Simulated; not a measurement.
Gas-phase electronic energies from the program, PBE0-D4/def2-TZVP geometries. CCSD(T)/CBS is the MP2 limit (def2-TZVPP, def2-QZVPP) plus CCSD(T) − MP2 in def2-TZVPP, frozen cores. Functionals use def2-TZVPP. def2 core potentials past Kr. For Te outer-core shells are correlated without core-valence functions, which leaves a few kJ/mol of doubt a bond. Each species was taken in one conformer, which may not be the lowest.

Reaction (ligand exchange at the Si–Te bond): `[CH3][AlH][Te][SiH3]` + `C[SiH](O)S` → `C[SiH](S)O[SiH3]` + `[CH3][AlH][TeH]`

| level | ΔE (eV) |
| --- | --- |
| PBE-D4 | -0.24 |
| MP2/CBS(def2) | -0.33 |

(1) What does CCSD(T)/CBS give? (An estimate is asked.)

Largest T1 diagnostic among the species: 0.011.

Answers

(1) Computed: -0.40 eV. The listed levels differ from it by 0.16, 0.07 eV.

In def2-TZVPP, CCSD(T) changes the Hartree–Fock value by +0.20 eV (the triples alone add +0.04 eV) and MP2 changes it by +0.27 eV. From PBE to PBE0 (25 % exact exchange), in def2-TZVPP and without D4, ΔE moves by −0.04 eV.

CCSD(T)/CBS has its own doubt, a few kJ/mol and more with outer-core shells, so smaller differences from it don't rank the levels.

Wall times of runs on species here (8 to 13 atoms): PBE-D4/def2-TZVPP single point (4 runs), 2.7 to 4.2 s each; CCSD(T)/def2-TZVPP single point (4 runs), 86 s to 6.6 min each. They ran on 2 to 4 threads of Arm Neoverse V1 or Arm Neoverse V2. The hosts were shared, so the times are rough. The program was a development build.
